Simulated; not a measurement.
Program: an electronic-structure code.

Input file:

```yaml
accuracy: low
crystal:
  lattice:
    - [8.1, 0.0, 0.0]
    - [0.0, 5.727565, 0.0]
    - [0.0, 0.0, 19.727565]
  atoms:
    - { symbol: Al, position: [0.0, 0.0, 0.0506905] }
    - { symbol: Al, position: [0.5, 0.0, 0.0506905] }
    - { symbol: Al, position: [0.0, 0.5, 0.0506905] }
    - { symbol: Al, position: [0.5, 0.5, 0.0506905] }
    - { symbol: Al, position: [0.25, 0.25, 0.1232738] }
    - { symbol: Al, position: [0.75, 0.25, 0.1232738] }
    - { symbol: Al, position: [0.25, 0.75, 0.1232738] }
    - { symbol: Al, position: [0.75, 0.75, 0.1232738] }
    - { symbol: Al, position: [0.0, 0.0, 0.195857] }
    - { symbol: Al, position: [0.5, 0.0, 0.195857] }
    - { symbol: Al, position: [0.0, 0.5, 0.195857] }
    - { symbol: Al, position: [0.5, 0.5, 0.195857] }
    - { symbol: Al, position: [0.25, 0.25, 0.2684403] }
    - { symbol: Al, position: [0.75, 0.25, 0.2684403] }
    - { symbol: Al, position: [0.25, 0.75, 0.2684403] }
    - { symbol: Al, position: [0.75, 0.75, 0.2684403] }
    - { symbol: Al, position: [0.0, 0.0, 0.3410236] }
    - { symbol: Al, position: [0.5, 0.0, 0.3410236] }
    - { symbol: Al, position: [0.0, 0.5, 0.3410236] }
    - { symbol: Al, position: [0.5, 0.5, 0.3410236] }
    - { symbol: O, position: [0.0225335, 0.5001615, 0.5521109] }
    - { symbol: O, position: [0.021206, 0.3255773, 0.6028014] }
    - { symbol: H, position: [0.0201439, 0.18591, 0.5774561] }
basis:
  ecutwfc: 420.0
kpoints:
  mp_grid: { grid: [2, 2, 1] }
hamiltonian:
  xc: pbe
  dispersion: d3bj
scf:
  occupations: { method: fermi_dirac, width: 0.15 }
  lower_state_search: "off"
  max_iter: 68
md:
  timestep: 0.75
  n_steps: 25
  ensemble: nve
  initial_velocities: zero
  seed: 198452
  initial_site_velocities:
    - { site: 20, velocity: [0.0, 0.0, -0.007646] }
    - { site: 21, velocity: [0.0, 0.0, -0.007646] }
    - { site: 22, velocity: [0.0, 0.0, -0.007646] }
  constraints: [{ sites: [0, 1, 2, 3, 4, 5, 6, 7] }]
  friction: 0.01
```

Run as:

```bash
$ dft run input.yaml --threads 1 --pin off --max-ram 3072MiB --backend cpu --events-out ev --progress --plain --runs-dir out
```

What happens when this is run?

The input was rejected before any iteration.

```
Error: invalid value for `md.friction`: only applies to ensemble: nvt_langevin or npt_langevin — drop it or switch ensemble
```

The PBE-D3(BJ) dynamics run behind this (23 atoms in its input) lasted 0.02 s of wall time on one thread of Intel Xeon Platinum 8488C (Sapphire Rapids). The host was shared with other jobs. The program was a development build.
